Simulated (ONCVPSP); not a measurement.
## lawrencium (Lr): ONCV pseudisation with LDA (Perdew-Wang 92), scalar-relativistic reference atom.

Lr (Z = 103), optimised norm-conserving Vanderbilt (ONCV), made with ONCVPSP 4.0.1 (LDA (Perdew-Wang 92), scalar-relativistic). Core [Xe] 4f14 5d10 5f14, reference 6s2 6p6 6d1 7s2. Waves: 6s+7s: rc 1.90 bohr, ncon 4, nbas 9, qcut 8.4 1/bohr, 2 projectors; 6p: rc 1.70 bohr, ncon 3, nbas 6, qcut 5.8 1/bohr, 2 projectors, debl 1.8 Ha; 6d: rc 2.50 bohr, ncon 5, nbas 8, qcut 4.1 1/bohr, 1 projector. Local part: polynomial inside 1.05 bohr (lpopt 3, dvloc0 -1 Ha). Core correction: none.

Poles of the logarithmic derivatives, all-electron (AE) and pseudo (PS). s: poles at -2.3 (AE) and -2.3 (PS) Ha. p: poles at 0.5 (AE) and 0.5, 3.2 (PS) Ha. d: poles at 0.7, 4.8 (AE) and 0.7, 1.9 (PS) Ha. Test radii: s 1.93, p 1.73, d 2.54 bohr.

- Cutoffs needed: 21 Ha and 36 Ha (the cutoffs (Ha) at which the residual kinetic energy of the hardest occupied pseudo-wave falls to 1 and 0.1 mHa per electron)
- Ghost test: ghosts flagged at negative energy: s at -115.8 eV; GHOST(+) flagged for d at 49.9 eV, p at 87.9 eV; a true bound ghost makes a file unfit for plane-wave use
- Configuration tests: 3 of 4 tests not solved or not reliable

Run time: the ONCVPSP run behind this needed 3.5 s on one thread (processor not recorded).
